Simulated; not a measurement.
Someone proposes this structure and relaxes it. CH7Si2 (intended: SMILES [SiH3][CH][SiH3]), every atom displaced at random, sigma 0.10 A.

```xyz
10

Si     1.6507     0.0667     0.2108
C     -0.0452    -0.4779    -0.4979
Si    -1.5385    -0.2735    -0.0186
H      2.8228    -0.6878    -0.1100
H      2.0962     1.5041    -0.2904
H      1.3839     0.3619     1.6277
H      0.0804    -0.7839    -1.5106
H     -2.4141    -1.2779    -0.0226
H     -2.2946     0.9815    -0.8353
H     -1.7416     0.5868     1.4469
```
Charge 0, spin multiplicity 2.

### Question
Describe the outcome of relaxing it with PBE0/def2-TZVP, unrestricted.

### Answer
After 22 energy evaluations the energy has fallen by 52.9 kcal/mol and the intended bonds are there. Against the start: Newly counted as bonds: Si3–H10 (1.71 → 1.49 Å). The end point (C2v): minimum.

Final geometry:
```xyz
10

Si     1.6375     0.1972     0.2213
C      0.0528    -0.1950    -0.6404
Si    -1.6594    -0.1160     0.0451
H      2.5350    -0.9927     0.2276
H      2.3555     1.2960    -0.4847
H      1.3802     0.6137     1.6240
H      0.1386    -0.5127    -1.6804
H     -2.3133    -1.4531    -0.0320
H     -2.4922     0.8359    -0.7435
H     -1.6348     0.3268     1.4630
```

Another start of this set ends 14.2 kcal/mol lower at this level (C[SiH][SiH3]; C1). At the end point <S²> = 0.75. Bonds are judged by distance (1.2 times the sum of covalent radii, 1.32 for bridging hydrogen, 1.5 where pieces are held stiffly; atoms across a flat four-ring of two O, N, S or halogen bridges, and doubly bridged s-block atoms, are not joined).
